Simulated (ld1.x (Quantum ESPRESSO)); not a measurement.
Reading a pseudo-wave (Am)

Columns: radius, all-electron u(r) and pseudo u(r) of the 6d shell (level -5.02 eV) of americium in the configuration [Xe] 4f14 5d10 5f6 6s2 6p6 6d1 7s1.5 7p0; BP86, scalar-relativistic, PAW scheme, ld1.x (Quantum ESPRESSO) 7.5.

```csv
r (bohr),all-electron,pseudo
0.180,-0.0833,-0.0009
0.360,-0.0604,-0.0073
0.540,0.2228,-0.0239
0.720,0.2551,-0.0537
0.900,0.1081,-0.0979
1.080,-0.0882,-0.1556
1.260,-0.2669,-0.2237
1.440,-0.4063,-0.2978
1.620,-0.5048,-0.3722
1.800,-0.5683,-0.4412
1.980,-0.6044,-0.5000
2.160,-0.6199,-0.5447
2.340,-0.6206,-0.5732
2.520,-0.6109,-0.5856
2.700,-0.5939,-0.5834
2.880,-0.5723,-0.5695
3.060,-0.5475,-0.5476
3.240,-0.5210,-0.5214
3.420,-0.4934,-0.4935
3.600,-0.4655,-0.4655
3.780,-0.4376,-0.4376
3.960,-0.4102,-0.4102
4.140,-0.3835,-0.3835
4.320,-0.3576,-0.3576
4.500,-0.3327,-0.3327
4.680,-0.3088,-0.3088
```

Problem. How many radial nodes do the two functions have?

Solution. The all-electron 6d function has n − l − 1 = 3 (the table is too coarse to show those close to the nucleus); the pseudo-wave has 0, since the states of the same l below it are removed with the core.

Problem. At about which radius was the pseudo-wave matched?

Solution. 3.60 bohr. The columns agree to 0.0005 from 3.06 bohr on; several derivatives are matched, so the curves merge somewhat inside the radius.

Problem. Is the pseudo-wave norm-conserving?

Solution. No, it belongs to a PAW set: the norm inside the radius is not constrained, and the difference is carried by the augmentation charge.

The run behind this took 12 s on one thread (processor not recorded).
